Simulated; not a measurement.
Values are calculated unless marked as measured or tabulated.
Species: the thulium ion Tm2+. Configuration: [Xe] 4f13. Level of theory: scalar-relativistic Kohn-Sham, XLYP, spin-polarised, spherical densities, finite nucleus; open shells are filled with parallel spins first (spin-orbit coupling, left out, can overturn this in heavy ions); Fermi nuclear charge, rms radius 5.2256 fm (a radial shooting solver on a logarithmic mesh with Libxc functionals).

Unscreened Slater integrals over Kohn-Sham orbitals (cm^-1). They are taken over the spin-up orbitals. Empty in this configuration: 6s.

| integral | value |
|---|---|
| F0(4f,4f) | 261330 |
| F2(4f,4f) | 120560 |
| F4(4f,4f) | 74980 |
| F6(4f,4f) | 53764 |
| F0(4f,5p) | 162350 |
| F2(4f,5p) | 54606 |
| G2(4f,5p) | 29578 |
| G4(4f,5p) | 22353 |
| F0(4f,5s) | 185640 |
| G3(4f,5s) | 34978 |
| F0(4f,6s) | 78311 |
| G3(4f,6s) | 3207.1 |
| F0(5p,5p) | 135260 |
| F2(5p,5p) | 72413 |
| F0(5p,5s) | 146160 |
| G1(5p,5s) | 96582 |
| F0(5p,6s) | 74317 |
| G1(5p,6s) | 6567.8 |
| F0(5s,5s) | 160880 |
| F0(5s,6s) | 75739 |
| G0(5s,6s) | 3391.4 |
| F0(6s,6s) | 60521 |

Derived for the open shells (J is the average intra-shell exchange parameter used in DFT+U). 4f: F4/F2 = 0.622, F6/F2 = 0.446, J = (286 F2 + 195 F4 + 250 F6)/6435 = 9719 cm^-1.

The run behind this took 0.44 s on one thread (processor not recorded).
